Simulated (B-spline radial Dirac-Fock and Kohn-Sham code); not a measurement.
# Core and valence levels of Lr⁹⁰⁺

System: Lr⁹⁰⁺, configuration [Ne] 3s2 3p1; nuclear rms radius 5.9465 fm (A = 266).

Level of theory: Dirac-Fock ΔSCF + Breit + QED; a radial finite-basis atomic code. No correlation. Energies are counted from the vacuum level.

All terms are in eV, carry their sign (relaxation lowers the binding energy) and add up to the binding energy; ⟨r⟩ is the mean radius of the orbital in the initial state.

```
  subshell  −ε (Koopmans)  relaxation    Gaunt  retardation  self-energy  vacuum polarisation  binding energy  ⟨r⟩ (bohr)
    K (1s)       163895.3      -37.63  -762.50        67.21      -552.79               165.31        162774.8       0.011
   L1 (2s)        39533.6       -5.90   -95.98         7.21      -101.15                29.74         39367.5       0.046
L2 (2p1/2)        38666.2       -9.60  -160.87        10.80       -16.63                 5.52         38495.5       0.037
L3 (2p3/2)        31660.1       -5.35   -89.93        23.18       -10.59                -0.65         31576.8       0.048
   M1 (3s)        15890.6       -0.50   -25.83         2.89       -27.23                 8.10         15848.1       0.116
 M2,3 (3p)        14334.6       -0.46   -29.22         6.22        -4.50                 0.48         14307.2       0.124
```

For the deepest level, K (1s), the Breit terms make up -0.427 % of the binding energy, QED -0.238 % and orbital relaxation -0.023 %.

Spin-orbit splittings: 2p 6918.7 eV.

Going to the tabulated ground configuration of the next ion removes an electron from M2,3 (3p), computed at 14307.2 eV. NIST lists 15600 ± 300 eV as the ionisation energy of this species (theoretical), +1292.84 eV from the computed value. Where a p, d or f shell is open in either ion the computed value averages over both j values and all terms, while the table refers to the lowest levels; that difference holds spin-orbit splitting (largest in heavy or highly charged ions), term energies where several electrons share open shells, and correlation, and it can reach 10 % or more.
